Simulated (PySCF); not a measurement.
## La(amd)3: one run

La(amd)3 (singlet). PySCF 2.14.0, RKS BP86, La lcecp-1-SVP with ECP46, N def2-SVP, C def2-SVP, H def2-SVP; non-relativistic Hamiltonian with scalar-relativistic core potentials where named; density fitting; no spin-orbit coupling. Purpose: finer grid at the relaxed geometry.

```python
mol = gto.M(atom='''
La    -0.00000     0.00000     0.00000
N      2.27565     0.00001     1.14889
N      2.27565     0.00001    -1.14889
C      2.95605     0.00001    -0.00000
H      4.07620     0.00002    -0.00000
H      2.86559     0.00001     1.98493
H      2.86559     0.00001    -1.98493
N     -1.13784     1.97077     1.14889
N     -1.13784     1.97077    -1.14889
C     -1.47804     2.56001     0.00000
H     -2.03812     3.53008     0.00000
H     -1.43281     2.48166     1.98493
H     -1.43281     2.48166    -1.98493
N     -1.13782    -1.97078     1.14889
N     -1.13782    -1.97078    -1.14889
C     -1.47801    -2.56002    -0.00000
H     -2.03808    -3.53010    -0.00000
H     -1.43278    -2.48168     1.98493
H     -1.43278    -2.48168    -1.98493''',
    basis={'La': 'lcecp-1-SVP', 'N': 'def2-SVP', 'C': 'def2-SVP', 'H': 'def2-SVP'},
    ecp={'La': 'lcecp-1-SVP'},
    charge=0, spin=0)
mf = dft.RKS(mol, xc='B88,P86')
mf.grids.atom_grid = (75, 302)  # f atoms: unpruned, at least (60, 302)
mf = mf.density_fit()  # fitting sets: La AutoAux, N def2-universal-JKFIT, C def2-universal-JKFIT, H def2-universal-JKFIT
mf.conv_tol = 1e-09; mf.max_cycle = 55
mf.kernel(dm0)  # dm0: converged density of the relaxed state
mf.nuc_grad_method().kernel()
```

Run from Python with OMP_NUM_THREADS=4; the lines above give its settings. Where DIIS fails, smearing, a level shift and second-order steps follow.
It took 15 s on 4 threads of Arm Neoverse V1, on a shared host, with gradient, populations and further properties, from an already converged density.

(1) Where do the frontier levels lie, over both spins?

(2) What are the Mulliken charges and spins?

(3) What forces act on the atoms (eV/Å)?

Results:

(1) HOMO -4.72 eV, LUMO -0.68 eV. The large-core potential holds the 4f shell empty.

(2) 
| atom | charge (e) | spin (e) |
| --- | --- | --- |
| La1 | 0.976 | 0.000 |
| N2 | -0.357 | 0.000 |
| N3 | -0.357 | 0.000 |
| C4 | 0.107 | 0.000 |
| H5 | 0.018 | 0.000 |
| H6 | 0.132 | 0.000 |
| H7 | 0.132 | 0.000 |
| N8 | -0.357 | 0.000 |
| N9 | -0.357 | 0.000 |
| C10 | 0.107 | 0.000 |
| H11 | 0.018 | 0.000 |
| H12 | 0.132 | 0.000 |
| H13 | 0.132 | 0.000 |
| N14 | -0.357 | 0.000 |
| N15 | -0.357 | 0.000 |
| C16 | 0.107 | 0.000 |
| H17 | 0.018 | 0.000 |
| H18 | 0.132 | 0.000 |
| H19 | 0.132 | 0.000 |

(3) 
```
La   0.00  0.00  0.00
N   -0.01  0.00 -0.01
N   -0.01  0.00  0.01
C    0.00  0.00  0.00
H    0.00  0.00  0.00
H    0.00  0.00  0.00
H    0.00  0.00  0.00
N    0.00 -0.01 -0.01
N    0.00 -0.01  0.01
C    0.00  0.00  0.00
H    0.00  0.00  0.00
H    0.00  0.00  0.00
H    0.00  0.00  0.00
N    0.00  0.00 -0.01
N    0.00  0.01  0.01
C    0.00  0.00  0.00
H    0.00  0.00  0.00
H    0.00  0.00  0.00
H    0.00  0.00  0.00
```
Forces carry noise of the integration grid, about 0.01 to 0.03 eV/Å.
